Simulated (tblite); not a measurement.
Q: What does the GFN2-xTB structure of InChI=1S/C5H12FOPSi/c1-8(7)2-4-9(6)5-3-8/h9H,2-5H2,1H3/t8-,9+ look like in three dimensions?

A: 
```xyz
21
C5H12FOPSi angstrom
C      2.690   -0.492    0.232
P      1.003   -0.172   -0.414
O      0.935   -0.126   -1.880
C      0.477    1.399    0.385
C     -0.924    1.743   -0.110
Si    -2.140    0.386    0.400
F     -3.568    0.663   -0.306
C     -1.480   -1.290   -0.178
C     -0.052   -1.490    0.317
H      3.030   -1.444   -0.173
H      2.720   -0.518    1.317
H      3.345    0.294   -0.140
H      0.506    1.304    1.471
H      1.201    2.163    0.083
H     -0.890    1.807   -1.200
H     -1.223    2.726    0.259
H     -2.420    0.405    1.836
H     -1.464   -1.315   -1.270
H     -2.113   -2.117    0.150
H      0.355   -2.446   -0.029
H      0.002   -1.465    1.406
```

Orientation and origin are arbitrary. Atoms count from 1 in this order. Of the pairs four or more bonds apart, O3···H15 is among the closest relative to their van der Waals radii: 2.74 Å, 101 % of the sum of Bondi's values. The 6-membered ring P2–C4–C5–Si6–C8–C9 has internal angles of 106.0° to 110.1°; it is puckered, 0.30 Å rms from its mean plane, widest ring torsion 69°. Si6 (fluorine-bound silicon) is distorted tetrahedral (angles from 104.9° to 112.2°). P2 (phosphoryl phosphorus) is distorted tetrahedral (angles from 105.0° to 113.5°).

Bonds between heavy atoms (Å): C1–P2 1.835, P2=O3 1.468, P2–C4 1.839, C4–C5 1.524, C5–Si6 1.892, Si6–F7 1.617, Si6–C8 1.892, C8–C9 1.525, P2–C9 1.839.

Structure optimised with GFN2-xTB, isolated species.

Point group: Cs (tolerance 0.08 Å). Its GFN2-xTB frequencies are all real (lowest 59 cm⁻¹). One conformer, not necessarily the lowest (C1–P2–C4–C5 180°, P2–C4–C5–Si6 62°, C4–C5–Si6–F7 -172°, C5–Si6–C8–C9 53°).

All values are computed, not measured.
